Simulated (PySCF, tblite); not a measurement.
Isomers of C6H13NSi2, one GFN2-xTB conformer each. Single-point energies are computed at PBE0/pcSseg-1 (PySCF, gas phase, no added dispersion term), electronic only.

```tsv
SMILES	GFN2-xTB relative energy (kcal/mol)
CC[Si@@H]1C[SiH2][C@H]1CC#N	16.1
[H]/N=C/C=C1C[SiH2]C[SiH2]C1	0.0
C#C[Si@]1(C)C[C@@H](N[SiH3])C1	17.4
C=NC[C@@H]1C[SiH2]C=C1[SiH3]	4.1
C[SiH2]C[SiH2]/C=C\CC#N	20.9
[H]/N=C\C=C1\CC[SiH2][SiH2]C1	4.9
```

Conformers: `[CH3:1][CH2:2][Si@@H:3]1[CH2:4][SiH2:5][C@H:6]1[CH2:7][C:8]#[N:9]` with C1–C2–Si3–C4 -73°, Si5–C6–C7–C8 173°; `[H]/[N:1]=[CH:2]/[CH:3]=[C:4]1[CH2:5][SiH2:6][CH2:7][SiH2:8][CH2:9]1` with N1–C2–C3–C4 -8°, C3–C4–C5–Si6 -97°, C4–C5–Si6–C7 -51°, C5–Si6–C7–Si8 41°, Si6–C7–Si8–C9 -43°; `[CH:1]#[C:2][Si@:3]1([CH3:4])[CH2:5][C@@H:6]([NH:7][SiH3:8])[CH2:9]1` with C5–C6–N7–Si8 -87°, C2–Si3–C5–C6 -101°, Si3–C5–C6–N7 -134°, C5–C6–C9–Si3 11°, C2–Si3–C9–C6 101°; `[CH2:1]=[N:2][CH2:3][C@@H:4]1[CH2:5][SiH2:6][CH:7]=[C:8]1[SiH3:9]` with C1–N2–C3–C4 127°, N2–C3–C4–C5 176°, C3–C4–C5–Si6 -99°, C4–C5–Si6–C7 -16°, C5–Si6–C7–C8 9°, C3–C4–C8–C7 107°; `[CH3:1][SiH2:2][CH2:3][SiH2:4]/[CH:5]=[CH:6]\[CH2:7][C:8]#[N:9]` with C1–Si2–C3–Si4 174°, Si2–C3–Si4–C5 180°, C3–Si4–C5–C6 -72°, C5–C6–C7–C8 95°; `[H]/[N:1]=[CH:2]\[CH:3]=[C:4]1\[CH2:5][CH2:6][SiH2:7][SiH2:8][CH2:9]1` with N1–C2–C3–C4 179°, C3–C4–C5–C6 86°, C4–C5–C6–Si7 65°, C5–C6–Si7–Si8 -41°, C6–Si7–Si8–C9 31°.

**Question.** What does PBE0/pcSseg-1 give for the same structures?

**Answer.** 
```json
{"SMILES": "[H]/N=C/C=C1C[SiH2]C[SiH2]C1", "PBE0/pcSseg-1 E (Eh)": "-869.53864", "PBE0/pcSseg-1 (kcal/mol)": "0.0", "GFN2-xTB (kcal/mol)": "0.0", "point group": "C1"}
{"SMILES": "CC[Si@@H]1C[SiH2][C@H]1CC#N", "PBE0/pcSseg-1 E (Eh)": "-869.53827", "PBE0/pcSseg-1 (kcal/mol)": "0.2", "GFN2-xTB (kcal/mol)": "16.1", "point group": "C1"}
{"SMILES": "C[SiH2]C[SiH2]/C=C\\CC#N", "PBE0/pcSseg-1 E (Eh)": "-869.52117", "PBE0/pcSseg-1 (kcal/mol)": "11.0", "GFN2-xTB (kcal/mol)": "20.9", "point group": "C1"}
{"SMILES": "[H]/N=C\\C=C1\\CC[SiH2][SiH2]C1", "PBE0/pcSseg-1 E (Eh)": "-869.51876", "PBE0/pcSseg-1 (kcal/mol)": "12.5", "GFN2-xTB (kcal/mol)": "4.9", "point group": "C1"}
{"SMILES": "C=NC[C@@H]1C[SiH2]C=C1[SiH3]", "PBE0/pcSseg-1 E (Eh)": "-869.49296", "PBE0/pcSseg-1 (kcal/mol)": "28.7", "GFN2-xTB (kcal/mol)": "4.1", "point group": "C1"}
{"SMILES": "C#C[Si@]1(C)C[C@@H](N[SiH3])C1", "PBE0/pcSseg-1 E (Eh)": "-869.49232", "PBE0/pcSseg-1 (kcal/mol)": "29.1", "GFN2-xTB (kcal/mol)": "17.4", "point group": "C1"}
```

Both levels put the same isomer lowest; measured from each level's own lowest isomer, the values differ by up to 24.6 kcal/mol (C=NC[C@@H]1C[SiH2]C=C1[SiH3]: 4.1 against 28.7). As drawn, the lowest has a C=N bond and a C=C bond outside aromatic rings, which the highest lacks; the highest has a four-membered ring and a C≡C bond, which the lowest lacks. Neighbours under 2.5 kcal/mol apart ([H]/N=C/C=C1C[SiH2]C[SiH2]C1 and CC[Si@@H]1C[SiH2][C@H]1CC#N; C[SiH2]C[SiH2]/C=C\CC#N and [H]/N=C\C=C1\CC[SiH2][SiH2]C1; C=NC[C@@H]1C[SiH2]C=C1[SiH3] and C#C[Si@]1(C)C[C@@H](N[SiH3])C1) can change places with a better method, another conformer or zero-point energy.

**Question.** Which frontier levels, dipoles and rotational constants go with these structures?

**Answer.** 
| SMILES | HOMO (eV, PBE0/pcSseg-1) | LUMO (eV) | dipole (D) | A, B, C (MHz) |
| --- | --- | --- | --- | --- |
| [H]/N=C/C=C1C[SiH2]C[SiH2]C1 | -6.45 | -1.06 | 0.97 | 1775, 912.9, 697.5 |
| CC[Si@@H]1C[SiH2][C@H]1CC#N | -7.83 | -0.27 | 3.71 | 1170, 996.3, 579.8 |
| C[SiH2]C[SiH2]/C=C\CC#N | -7.98 | -0.91 | 2.60 | 1546, 595.8, 461.3 |
| [H]/N=C\C=C1\CC[SiH2][SiH2]C1 | -6.87 | -1.19 | 3.39 | 1854, 729.7, 619.5 |
| C=NC[C@@H]1C[SiH2]C=C1[SiH3] | -7.21 | -0.66 | 2.82 | 1820, 862.6, 642.8 |
| C#C[Si@]1(C)C[C@@H](N[SiH3])C1 | -6.54 | 0.02 | 1.39 | 2387, 530.2, 481.1 |

**Question.** What happens when harmonic zero-point energies from GFN2-xTB frequencies are added?

**Answer.** 
| SMILES | ZPE (kcal/mol) | electronic (kcal/mol) | with ZPE (kcal/mol) |
| --- | --- | --- | --- |
| [H]/N=C/C=C1C[SiH2]C[SiH2]C1 | 105.3 | 0.0 | 0.0 |
| CC[Si@@H]1C[SiH2][C@H]1CC#N | 106.4 | 0.2 | 1.3 |
| C[SiH2]C[SiH2]/C=C\CC#N | 103.0 | 11.0 | 8.6 |
| [H]/N=C\C=C1\CC[SiH2][SiH2]C1 | 106.1 | 12.5 | 13.2 |
| C=NC[C@@H]1C[SiH2]C=C1[SiH3] | 103.7 | 28.7 | 27.1 |
| C#C[Si@]1(C)C[C@@H](N[SiH3])C1 | 105.3 | 29.1 | 29.1 |

The zero-point energies span 3.4 kcal/mol. The order is unchanged.

**Question.** As an exercise, what shares would exp(−E/RT) give at 2000 K from these electronic energies alone (no entropy, no degeneracies)?

**Answer.** RT = 3.974 kcal/mol: [H]/N=C/C=C1C[SiH2]C[SiH2]C1 48.7 %, CC[Si@@H]1C[SiH2][C@H]1CC#N 46.0 %, C[SiH2]C[SiH2]/C=C\CC#N 3.1 %, [H]/N=C\C=C1\CC[SiH2][SiH2]C1 2.1 %, C=NC[C@@H]1C[SiH2]C=C1[SiH3] under 0.1 %, C#C[Si@]1(C)C[C@@H](N[SiH3])C1 under 0.1 %.

Wall-clock times with 22 atoms in the input: PBE0/pcSseg-1 NMR shielding in PySCF (6 runs), 39 s to 2.8 min each. They ran on one thread of various AMD EPYC, Arm Neoverse and Intel Xeon processors. The times give a sense of scale. The hosts were shared with other jobs, which can slow a run.
